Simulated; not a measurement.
All-electron atom: Zr3+ in [Kr] 4d1. Method: Dirac Kohn-Sham, OLYP, spin-unpolarised, spherical densities, point nucleus; open shells are shared between the two j in proportion to 2j + 1; computed with a radial shooting solver on a logarithmic mesh with Libxc functionals.

Normalised radial functions P(r) = r R(r) (large component), r in bohr:

```
   r/bohr * 4p3/2, o 4d3/2 (the largest magnitude, 0.972, reaches the edge; | marks zero, & curves that meet)
 0.004858                             &
 0.005566                             &
 0.006377                             &
 0.007306                             &
  0.00837                             &
 0.009589                             o*
  0.01099                             o*
  0.01259                             o*
  0.01442                             o*
  0.01639                             o*
  0.01878                             o *
  0.02151                             o *
  0.02465                             o  *
  0.02824                             o  *
  0.03235                             o   *
  0.03706                             o    *
  0.04246                             |o    *
  0.04865                             |o     *
  0.05574                             |o     *
  0.06386                             |o      *
  0.07316                             | o      *
  0.08382                             | o      *
  0.09526                             |  o     *
   0.1091                             |   o   *
    0.125                             |    o*
   0.1433                             |   * o
   0.1641                             |*     o
    0.188                           * |       o
   0.2154                       *     |        o
   0.2468                   *         |         o
   0.2828                 *           |         o
    0.324               *             |         o
   0.3712               *             |        o
   0.4252                  *          |      o
   0.4872                      *      |   o
   0.5537                            *|o
   0.6344                          o  |     *
   0.7268                      o      |            *
   0.8327                  o          |                  *
    0.954              o              |                       *
    1.093          o                  |                          *
    1.252        o                    |                          *
    1.435       o                     |                        *
    1.644       o                     |                    *
    1.883         o                   |               *
    2.157            o                |           *
    2.472               o             |       *
    2.809                 o           |    *
    3.218                    o        | *
    3.687                       o     |*
    4.224                         o   *
     4.84                           o *
    5.545                            o*
    6.353                             &
```

4p3/2: eigenvalue -58.766 eV, 2 radial nodes at r = 0.171, 0.568 bohr, <r> = 1.35 bohr, 90 % of the charge inside 1.98 bohr. 4d3/2: eigenvalue -28.379 eV, 1 radial node at r = 0.575 bohr, <r> = 1.83 bohr, 90 % of the charge inside 2.85 bohr.

Run time: the calculation behind this took 0.11 s on one thread (processor not recorded).
